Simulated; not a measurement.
Question: Isoelectronic series with 11 electrons, each ion in its NIST ground configuration. Calculated with a radial shooting solver on a logarithmic mesh with Libxc functionals: Dirac Kohn-Sham, PBEsol, spin-unpolarised, spherical densities, point nucleus. Total energies (hartree) and mean radii <r> (bohr):

ion,configuration,E (hartree),3s1/2,2p3/2,2p1/2
Er57+,[Ne] 3s1,-9400.4892,0.2026,0.07714,0.07020
Os65+,[Ne] 3s1,-12031.5575,0.1759,0.06813,0.06029
Po73+,[Ne] 3s1,-15087.1599,0.1541,0.06090,0.05209
Fm89+,[Ne] 3s1,-22759.3075,0.1201,0.04995,0.03894
Hs97+,[Ne] 3s1,-27619.1093,0.1061,0.04569,0.03338

Estimate the row of U81+ ([Ne] 3s1).

Answer: E (hartree) -18631.5661; 3s1/2 0.1358; 2p3/2 0.05494; 2p1/2 0.04509.

Cost: 6 timed runs behind this needed 0.04 to 0.05 s of wall time each (median 0.04 s), on one thread (processor not recorded).
